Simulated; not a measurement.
Results of a calculation; reference values are marked as such.
All-electron atom: the dubnium ion Db2+ in [Rn] 5f14 6d2 7s1 (the NIST ground configuration).

Level of theory: scalar-relativistic Kohn-Sham, r2SCAN, spin-polarised, spherical densities, finite nucleus; open shells are filled with parallel spins first (spin-orbit coupling, left out, can overturn this in heavy ions); meta-GGA in the generalised Kohn-Sham scheme; Fermi nuclear charge, rms radius 5.96 fm (estimated from 0.836 A^(1/3) + 0.57 fm) (a radial shooting solver on a logarithmic mesh with Libxc functionals).

Energy parts (eV):
| part | energy |
|---|---|
| total | -1073552.30 |
| kinetic | 1351343.91 |
| electron-nucleus | -2797240.97 |
| Hartree | 388747.68 |
| exchange-correlation | -16402.92 |

Orbitals (lengths in bohr, moments of r in powers of bohr; r(max) is where P^2 peaks; r(90%) holds 90 % of the orbital's charge):
[
 {"orbital": "1s up", "occ.": "1", "eigenvalue (eV)": "-161812.7", "r(90%)": "0.0208", "r(max)": "0.006211", "<r>": "0.01105", "<r^2>": "0.0001756"},
 {"orbital": "1s down", "occ.": "1", "eigenvalue (eV)": "-161812.7", "r(90%)": "0.0208", "r(max)": "0.006211", "<r>": "0.01105", "<r^2>": "0.0001756"},
 {"orbital": "2s up", "occ.": "1", "eigenvalue (eV)": "-31991.18", "r(90%)": "0.0730", "r(max)": "0.03878", "<r>": "0.04633", "<r^2>": "0.002574"},
 {"orbital": "2s down", "occ.": "1", "eigenvalue (eV)": "-31991.11", "r(90%)": "0.0730", "r(max)": "0.03878", "<r>": "0.04633", "<r^2>": "0.002574"},
 {"orbital": "2p up", "occ.": "3", "eigenvalue (eV)": "-25073.31", "r(90%)": "0.0743", "r(max)": "0.03475", "<r>": "0.04520", "<r^2>": "0.002515"},
 {"orbital": "2p down", "occ.": "3", "eigenvalue (eV)": "-25073.25", "r(90%)": "0.0743", "r(max)": "0.03475", "<r>": "0.04520", "<r^2>": "0.002515"},
 {"orbital": "3s up", "occ.": "1", "eigenvalue (eV)": "-8439.630", "r(90%)": "0.177", "r(max)": "0.1111", "<r>": "0.1202", "<r^2>": "0.01659"},
 {"orbital": "3s down", "occ.": "1", "eigenvalue (eV)": "-8439.627", "r(90%)": "0.177", "r(max)": "0.1111", "<r>": "0.1202", "<r^2>": "0.01659"},
 {"orbital": "3p up", "occ.": "3", "eigenvalue (eV)": "-6569.000", "r(90%)": "0.192", "r(max)": "0.1175", "<r>": "0.1278", "<r^2>": "0.01900"},
 {"orbital": "3p down", "occ.": "3", "eigenvalue (eV)": "-6568.996", "r(90%)": "0.192", "r(max)": "0.1175", "<r>": "0.1278", "<r^2>": "0.01900"},
 {"orbital": "3d up", "occ.": "5", "eigenvalue (eV)": "-5268.842", "r(90%)": "0.181", "r(max)": "0.09694", "<r>": "0.1173", "<r^2>": "0.01608"},
 {"orbital": "3d down", "occ.": "5", "eigenvalue (eV)": "-5268.808", "r(90%)": "0.181", "r(max)": "0.09694", "<r>": "0.1173", "<r^2>": "0.01608"},
 {"orbital": "4s up", "occ.": "1", "eigenvalue (eV)": "-2336.357", "r(90%)": "0.367", "r(max)": "0.2463", "<r>": "0.2571", "<r^2>": "0.07460"},
 {"orbital": "4s down", "occ.": "1", "eigenvalue (eV)": "-2336.306", "r(90%)": "0.367", "r(max)": "0.2463", "<r>": "0.2571", "<r^2>": "0.07460"},
 {"orbital": "4p up", "occ.": "3", "eigenvalue (eV)": "-1727.749", "r(90%)": "0.408", "r(max)": "0.2700", "<r>": "0.2832", "<r^2>": "0.09102"},
 {"orbital": "4p down", "occ.": "3", "eigenvalue (eV)": "-1727.706", "r(90%)": "0.408", "r(max)": "0.2700", "<r>": "0.2832", "<r^2>": "0.09102"},
 {"orbital": "4d up", "occ.": "5", "eigenvalue (eV)": "-1229.830", "r(90%)": "0.431", "r(max)": "0.2725", "<r>": "0.2925", "<r^2>": "0.09830"},
 {"orbital": "4d down", "occ.": "5", "eigenvalue (eV)": "-1229.775", "r(90%)": "0.431", "r(max)": "0.2725", "<r>": "0.2925", "<r^2>": "0.09830"},
 {"orbital": "4f up", "occ.": "7", "eigenvalue (eV)": "-743.6934", "r(90%)": "0.428", "r(max)": "0.2319", "<r>": "0.2806", "<r^2>": "0.09110"},
 {"orbital": "4f down", "occ.": "7", "eigenvalue (eV)": "-743.6429", "r(90%)": "0.428", "r(max)": "0.2319", "<r>": "0.2806", "<r^2>": "0.09109"},
 {"orbital": "5s up", "occ.": "1", "eigenvalue (eV)": "-574.3180", "r(90%)": "0.728", "r(max)": "0.4975", "<r>": "0.5173", "<r^2>": "0.2990"},
 {"orbital": "5s down", "occ.": "1", "eigenvalue (eV)": "-574.1892", "r(90%)": "0.728", "r(max)": "0.4975", "<r>": "0.5173", "<r^2>": "0.2991"},
 {"orbital": "5p up", "occ.": "3", "eigenvalue (eV)": "-377.5411", "r(90%)": "0.837", "r(max)": "0.5610", "<r>": "0.5904", "<r^2>": "0.3910"},
 {"orbital": "5p down", "occ.": "3", "eigenvalue (eV)": "-377.4436", "r(90%)": "0.837", "r(max)": "0.5610", "<r>": "0.5905", "<r^2>": "0.3911"},
 {"orbital": "5d up", "occ.": "5", "eigenvalue (eV)": "-202.2984", "r(90%)": "0.977", "r(max)": "0.6209", "<r>": "0.6751", "<r^2>": "0.5171"},
 {"orbital": "5d down", "occ.": "5", "eigenvalue (eV)": "-202.2104", "r(90%)": "0.977", "r(max)": "0.6209", "<r>": "0.6751", "<r^2>": "0.5169"},
 {"orbital": "6s up", "occ.": "1", "eigenvalue (eV)": "-103.1290", "r(90%)": "1.58", "r(max)": "1.025", "<r>": "1.116", "<r^2>": "1.392"},
 {"orbital": "6s down", "occ.": "1", "eigenvalue (eV)": "-102.6652", "r(90%)": "1.57", "r(max)": "1.024", "<r>": "1.110", "<r^2>": "1.376"},
 {"orbital": "6p up", "occ.": "3", "eigenvalue (eV)": "-55.8620", "r(90%)": "2.04", "r(max)": "1.252", "<r>": "1.414", "<r^2>": "2.248"},
 {"orbital": "6p down", "occ.": "3", "eigenvalue (eV)": "-54.5703", "r(90%)": "2.00", "r(max)": "1.244", "<r>": "1.390", "<r^2>": "2.168"},
 {"orbital": "5f up", "occ.": "7", "eigenvalue (eV)": "-41.6197", "r(90%)": "1.40", "r(max)": "0.7206", "<r>": "0.8989", "<r^2>": "0.9656"},
 {"orbital": "5f down", "occ.": "7", "eigenvalue (eV)": "-41.2973", "r(90%)": "1.38", "r(max)": "0.7200", "<r>": "0.8912", "<r^2>": "0.9447"},
 {"orbital": "7s up", "occ.": "1", "eigenvalue (eV)": "-21.7926", "r(90%)": "3.87", "r(max)": "2.466", "<r>": "2.723", "<r^2>": "8.250"},
 {"orbital": "6d up", "occ.": "2", "eigenvalue (eV)": "-19.5890", "r(90%)": "3.24", "r(max)": "1.758", "<r>": "2.151", "<r^2>": "5.315"},
 {"orbital": "7s down", "occ.": "0", "eigenvalue (eV)": "-17.9786", "r(90%)": "4.03", "r(max)": "2.480", "<r>": "2.799", "<r^2>": "8.782"},
 {"orbital": "6d down", "occ.": "0", "eigenvalue (eV)": "-16.7129", "r(90%)": "3.22", "r(max)": "1.699", "<r>": "2.116", "<r^2>": "5.189"},
 {"orbital": "7p up", "occ.": "0", "eigenvalue (eV)": "-12.8814", "r(90%)": "5.11", "r(max)": "3.209", "<r>": "3.559", "<r^2>": "14.18"}
]

The highest occupied level is 6d up at -19.589 eV. The spin density at the nucleus is 820.9 e/bohr^3 (1s 3.9, 2s -3.0, 3s 3.1, 4s 4.0, 5s 3.1, 6s -68.9, 7s 878.7). For comparison, the ionisation energy in NIST's Atomic Spectra Database is 23 eV (theoretical). In exact Kohn-Sham theory the highest level is minus the ionisation energy, but local and semilocal functionals leave it too shallow, through self-interaction and a potential that decays too fast; potentials with the right tail come closer. Spin moment in Bohr magnetons: 3. The electron density at the nucleus is 2.136e+07 e/bohr^3 (large components only).

Time and hardware: the calculation behind this took 0.48 s of wall time on one thread (processor not recorded).
